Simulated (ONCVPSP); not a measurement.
# Plane-wave convergence, ONCV potential for Al

ONCVPSP 4.0.1 input, shortened (lines: element, Z, core and valence counts, functional; n l f; lmax; l rc ep ncon nbas qcut; lloc lpopt rc5 dvloc0; l nproj debl; icmod fcfact rcfact), PBEsol, scalar-relativistic:

```
  Al 13.00    3    2  -116133      upf
    1    0    2.00
    2    0    2.00
    2    1    6.00
    3    0    2.00
    3    1    0.50
    2
    0    1.90    0.00    4    9    4.50
    1    2.50    0.00    4    8    3.30
    2    2.10    0.46    3    6    4.30
    4    5    1.85    2.00
    0    3    4.00
    1    2    1.50
    2    2    3.70
    3    2.75    1.45
```

Question: For each optimised wave give the share of its norm inside rc, the residual kinetic energy above qcut (Ha) and the cutoffs (Ha) for errors of 10, 1, 0.1 and 0.01 mHa per electron.

Answer:

```json
{"wave": "3s", "norm inside rc": "0.297", "residual KE": "4.5e-06", "10 mHa": "3.9", "1 mHa": "6.3", "0.1 mHa": "8.2", "0.01 mHa": "9.6"}
{"wave": "s projector 2", "norm inside rc": "0.135", "residual KE": "2.1e-03", "10 mHa": "9.1", "1 mHa": "11.8", "0.1 mHa": "19.4", "0.01 mHa": "78.2"}
{"wave": "s projector 3", "norm inside rc": "0.094", "residual KE": "1.9e-01", "10 mHa": "17.3", "1 mHa": "33.0", "0.1 mHa": "82.3", "0.01 mHa": "100.1"}
{"wave": "3p", "norm inside rc": "0.355", "residual KE": "3.1e-05", "10 mHa": "1.4", "1 mHa": "2.1", "0.1 mHa": "3.0", "0.01 mHa": "12.3"}
{"wave": "p projector 2", "norm inside rc": "0.158", "residual KE": "3.5e-04", "10 mHa": "2.9", "1 mHa": "4.5", "0.1 mHa": "7.2", "0.01 mHa": "23.2"}
{"wave": "d projector 1", "norm inside rc": "0.177", "residual KE": "4.2e-04", "10 mHa": "5.1", "1 mHa": "8.1", "0.1 mHa": "21.2", "0.01 mHa": "39.8"}
{"wave": "d projector 2", "norm inside rc": "0.174", "residual KE": "1.1e-01", "10 mHa": "20.7", "1 mHa": "40.8", "0.1 mHa": "66.4", "0.01 mHa": "not reached"}
```

The occupied waves need 6.3 Ha and 8.2 Ha for 1 and 0.1 mHa. The cutoffs count occupied waves only; projector 2 of the d channel, the hardest unoccupied one, needs 41 Ha at the loose tolerance.

Run time: the ONCVPSP run behind this took 4.7 s (wall time) on one thread (processor not recorded).
